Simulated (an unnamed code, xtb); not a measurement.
One start relaxed at several levels (xtb for GFN2-xTB, else the unnamed code in def2-SVP; the unnamed code runs restricted): [H5O6Si2]+ (intended: bonds 5 H–O, 7 O–Si), flat 2D drawing taken as the geometry.

```xyz
13

O      0.3016    -2.4779     2.2190
Si     0.4500    -1.3566     1.0872
O      1.8358    -1.1876     0.3054
O     -0.7874    -0.4044     0.7371
Si    -0.6389     0.7168    -0.3947
O     -0.4904     1.8382    -1.5265
O     -2.1535     1.1690    -0.1455
O      0.8756     0.2647    -0.6440
H     -0.5307    -2.5795     2.6885
H      1.9251    -0.5136    -0.3749
H      0.3370     1.9391    -1.9933
H     -2.5282     1.8827    -0.6555
H      1.4039     0.7090    -1.3028
```
Charge +1, spin multiplicity 1.

PBE started from a stationary point reached with GFN2-xTB; PBE0 started from a stationary point reached with GFN2-xTB. Bonds are judged by distance (1.2 times the sum of covalent radii, 1.32 for bridging hydrogen, 1.5 where pieces are held stiffly; atoms across a flat four-ring of two O, N, S or halogen bridges, and doubly bridged s-block atoms, are not joined).

| level | first stationary point | lowering from it (kcal/mol) | final structure | point group | O–Si bonds (Å) | O–H bonds (Å) | lowest mode (cm⁻¹) | rough cost (core-s, shared machine) |
|---|---|---|---|---|---|---|---|---|
| GFN2-xTB | minimum | 0.0 | same bonds | C1 | 1.552 to 1.715 | 0.954 to 0.962 | 26 | - |
| PBE | minimum | 0.0 | same bonds | C1 | 1.600 to 1.741 | 0.973 to 1.004 | 53 | 500 (from a pre-relaxed start) |
| PBE0 | minimum | 0.0 | same bonds | C1 | ? | ? | 53 | 800 (from a pre-relaxed start) |

Estimate the withheld PBE0 entries.


- PBE0, O–Si bonds (Å): 1.580 to 1.720
- PBE0, O–H bonds (Å): 0.962 to 0.985

GFN2-xTB: Another start of this set ends 1.74 kcal/mol lower at this level (same bonds; that end against this one: sorted bond angles differing by up to 10°; O–Si–O–Si torsions 3/51/69/172/177° against 13/23/93/147/168°; C1).
GFN2-xTB: The run left the plane of its flat start without a push: numerical noise or an electronic solution of lower symmetry broke it.
PBE: Another start of this set ends 16.6 kcal/mol lower at this level (O[Si]1(O)O[Si](O)(O)[OH+]1; Cs).
